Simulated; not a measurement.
Kinetic energies: the exact non-interacting value of the Kohn-Sham orbitals and orbital-free approximations, as 100 (|E| - |E exact|)/|E exact|, negative where the magnitude is too small. Species: Pb3+ [Xe] 4f14 5d10 6s1; In3+ [Kr] 4d10; Mn13+ [Ne] 3s2; Am [Rn] 5f7 7s2. All-electron calculation, non-relativistic Kohn-Sham, LDA (Slater exchange, Perdew-Wang correlation), spin-polarised, spherical densities, point nucleus. Program: a radial shooting solver on a logarithmic mesh with Libxc functionals. Every spin shell is full or empty, so the densities are truly spherical. Functionals are evaluated on that one density, not self-consistently.

functional          Pb3+     In3+    Mn13+       Am
exact (hartree)  19510.9  5732.10  1074.09  27682.5
Thomas-Fermi       -4.58    -5.32    -6.86    -4.35
von Weizsacker    -64.91   -58.19   -42.72   -66.61
APBEK              +0.05    +0.12    +0.32    +0.06
Thakkar            -0.79    -0.57    -0.08    -0.82
Pearson            -0.83    -0.93    -1.37    -0.78
PG1               +12.28   +15.19   +23.09   +11.61
DePristo-Kress     -0.20    -0.09    +0.11    -0.19
Ernzerhof          -0.47    -0.39    +0.09    -0.45

Timing: 4 timed runs behind this took 0.1 to 0.33 s of wall time each, on one thread (processor not recorded).
